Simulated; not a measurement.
Fe4+, configuration [Ar] 3d4.

Method: non-relativistic Kohn-Sham, OLYP, spin-unpolarised, spherical densities, point nucleus; computed with a radial shooting solver on a logarithmic mesh with Libxc functionals.

Energy parts (eV):
total: -34278.117
kinetic: 34254.694
electron-nucleus: -80245.931
Hartree: 13181.995
exchange-correlation: -1468.875

Orbitals (lengths in bohr, moments of r in powers of bohr; <r^-3> diverges for s and p1/2; r(90%) holds 90 % of the orbital's charge):
| orbital | occ. | eigenvalue (eV) | r(90%) | <r^-3> | <r^2> |
|---|---|---|---|---|---|
| 1s | 2 | -6993.541 | 0.105 | - | 0.004692 |
| 2s | 2 | -869.5766 | 0.418 | - | 0.08587 |
| 2p | 6 | -759.1057 | 0.387 | 463.5 | 0.06868 |
| 3s | 2 | -150.8374 | 1.19 | - | 0.7380 |
| 3p | 6 | -117.9498 | 1.27 | 61.06 | 0.8057 |
| 3d | 4 | -63.9858 | 1.51 | 6.394 | 1.035 |

The highest occupied level is 3d at -63.986 eV. The density falls to 0.001 e/bohr^3 at r = 2.52 bohr. For comparison, the ionisation energy in NIST's Atomic Spectra Database is 75.0 eV (semi-empirical). In exact Kohn-Sham theory the highest level is minus the ionisation energy, but local and semilocal functionals leave it too shallow, through self-interaction and a potential that decays too fast; potentials with the right tail come closer. Virial ratio -V/T = 2.00068.

Beside tabulated values, note that spin-unpolarised runs miss the spin-polarisation part of the exchange energy of open shells.

Time and hardware: the calculation behind this needed 0.06 s of wall time on one thread (processor not recorded).
